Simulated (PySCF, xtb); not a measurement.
Si(Cl)2(Me)(OH) (CH4Cl2OSi), SMILES C[Si](O)(Cl)Cl. One conformer was computed; it need not be the lowest.

Harmonic wavenumbers (cm⁻¹) from GFN2-xTB run with xtb 6.7.1 at its own minimum, in rising order: 78, 136, 136, 194, 206, 237, 243, 430, 499, 740, 784, 839, 840, 919, 1378, 1464, 1466, 3045, 3051, 3054, 3628.

**Question.** What does PBE0-D3(BJ)/def2-SVP in PySCF 2.14.0 give at its own minimum? (Estimate from the structure and the level; the computed values follow.)

**Answer.** 137, 156, 168, 230, 233, 279, 312, 487, 581, 746, 773, 808, 849, 954, 1275, 1420, 1420, 3070, 3182, 3187, 3928. Paired by order, the mean absolute difference is 62 cm⁻¹ and the zero-point energies are 33.4 and 34.6 kcal/mol.
